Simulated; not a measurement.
All-electron atom: Ar I in [Ar] (the NIST ground configuration). Method: scalar-relativistic Kohn-Sham, LB94 model potential, spin-polarised, spherical densities, finite nucleus; Fermi nuclear charge, rms radius 3.4274 fm; computed with a radial shooting solver on a logarithmic mesh with Libxc functionals.

Unscreened Slater integrals over Kohn-Sham orbitals (hartree). They are taken over the spin-up orbitals. Empty in this configuration: 4s.

F0(3p,3p): 0.54833
F2(3p,3p): 0.26790
F0(3p,3s): 0.59045
G1(3p,3s): 0.38285
F0(3p,2p): 0.76269
F2(3p,2p): 0.12511
G0(3p,2p): 0.048108
G2(3p,2p): 0.048651
F0(3p,2s): 0.75306
G1(3p,2s): 0.036615
F0(3p,4s): 0.24036
G1(3p,4s): 0.019157
F0(3s,3s): 0.64245
F0(3s,2p): 0.86372
G1(3s,2p): 0.062824
F0(3s,2s): 0.85469
G0(3s,2s): 0.050081
F0(3s,4s): 0.24384
G0(3s,4s): 0.011418
F0(2p,2p): 2.4471
F2(2p,2p): 1.1377
F0(2p,2s): 2.2935
G1(2p,2s): 1.3503
F0(2p,4s): 0.26008
G1(2p,4s): 0.0049486
F0(2s,2s): 2.1923
F0(2s,4s): 0.25934
G0(2s,4s): 0.0038831
F0(4s,4s): 0.18712

The run behind this took 2.5 s on one thread (processor not recorded).
